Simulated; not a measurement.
Consider the formal exchange of groups at the Si–O bond: orthosilicic acid + `C[O][Ti]([O]C)([O]C)[O]C` → `C[O][Ti]([O]C)([O]C)[O][Si](O)(O)O` + CH₃OH.

Isolated molecules relaxed with PBE0-D4/def2-TZVP; ΔE leaves out vibrations. CBS: MP2 limit from def2 TZ/QZ plus the TZ coupled-cluster correction, frozen cores. This one scheme is used for every species. Functionals use def2-TZVPP. B3LYP here is the variant with VWN-RPA as its local correlation; programs differ in this. For Ti outer-core shells are correlated without core-valence functions, which leaves a few kJ/mol of doubt a bond. Scalar relativity is left out up to krypton. Each species was taken in one conformer, which may not be the lowest.

| level | ΔE (kcal/mol) | difference from CCSD(T)/CBS |
| --- | --- | --- |
| PBE-D4 | -4.1 | 1.3 |
| r2SCAN-D4 | -4.0 | 1.4 |
| ωB97X-V | -5.0 | 0.4 |
| ωB97M-V | -5.0 | 0.4 |
| PBE | -2.7 | 2.7 |
| B3LYP | -3.1 | 2.3 |
| HF/def2-TZVPP | -5.2 | 0.2 |
| MP2/def2-TZVPP | -4.9 | 0.5 |
| SCS-MP2/def2-TZVPP | -5.1 | 0.3 |
| CCSD/def2-TZVPP | -5.5 | -0.1 |
| CCSD(T)/def2-TZVPP | -5.5 | -0.1 |
| MP2/def2-QZVPP | -4.9 | 0.5 |
| SCS-MP2/def2-QZVPP | -5.1 | 0.3 |
| HF/CBS(def2) | -5.4 | 0.0 |
| MP2/CBS(def2) | -4.8 | 0.6 |
| CCSD/CBS(def2) | -5.5 | -0.1 |
| CCSD(T)/CBS | -5.4 | 0 |

Largest T1 diagnostic among the species: 0.021, so the coupled-cluster value is less sure than usual.

The D4 term adds −2.1 kcal/mol with B3LYP and −1.4 kcal/mol with PBE0; it sums over pairs of atoms, weighted by their polarisabilities, and B3LYP, whose exchange is more repulsive, gets the larger term. From PBE to PBE0 (25 % exact exchange), in def2-TZVPP and without D4, ΔE moves by −0.8 kcal/mol.

CCSD(T)/CBS has its own doubt, a few kJ/mol and more with outer-core shells, so smaller differences from it don't rank the levels.

Wall-clock times of runs on species here (6 to 24 atoms): PBE-D4/def2-TZVPP single point (4 runs), 1.4 to 5 s each on 2 to 11 threads, plus one NVIDIA H100 GPU for 2 of the runs; PBE0-D4/def2-TZVP vibrational analysis (2 runs), 29 s to 4.1 min each on 2 threads. The processor was AMD EPYC 7R13 (where recorded). Some hosts and some GPUs were shared with other jobs. The program was a development build.
